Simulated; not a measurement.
Input (B3LYP/def2-TZVPD):

Input:
```yaml
crystal:
  periodic: [false, false, false]
  atoms:
    - {symbol: Hg, position_ang: [-0.00939283, 0.25671129, 0.06036335]}
    - {symbol: Cl, position_ang: [1.77579843, -0.14127887, -1.83710570]}
    - {symbol: Cl, position_ang: [-1.73159686, -1.06677427, 1.55304286]}
basis:
  gaussian:
    orbitals: def2-TZVPD
hamiltonian:
  xc: {name: B3LYP}
total_charge: -1
magnetization: {spin_polarized: true, initial_magnetization: 1}
output: {forces: true}
```

Output:

```
Functional definition: B3LYP
integrals: 0.06 GiB planned
1013 factors; their error is unknown
mean field: 0.79 GiB planned
mean field evaluation 1: about -29228.1132 eV, gradient 1.2e1 eV
mean field evaluation 2: about -29227.8187 eV, gradient 1.6e1 eV
mean field evaluation 4: about -29228.8104 eV, gradient 6.2e-1 eV
mean field evaluation 8: about -29228.8786 eV, gradient 1.2e-2 eV
mean field -29228.87859561 eV, -1074.1414763432 hartree, gradient 9.0e-5 eV, S^2 0.753182; 0 other end points of the search recorded, 0 dependent functions left out
the calculation of the forces begins
reference -29228.87881555 eV, -1074.1414844258 hartree; 28, 27 occupied and 110, 111 virtual orbitals, 1013 factors
Total energy: -29228.87881555 eV, -1074.1414844258 hartree
Atom 0 at    -0.009393     0.256711     0.060363 Å, force    -0.000452     0.012356     0.002905 eV/Å
Atom 1 at     1.775798    -0.141279    -1.837106 Å, force     0.030370     0.001776    -0.030589 eV/Å
Atom 2 at    -1.731597    -1.066774     1.553043 Å, force    -0.029918    -0.014132     0.027683 eV/Å
Dipole moment:    -0.020774     0.567754     0.133502 e Å
```

The spin state was set by rule; other spins were not relaxed.
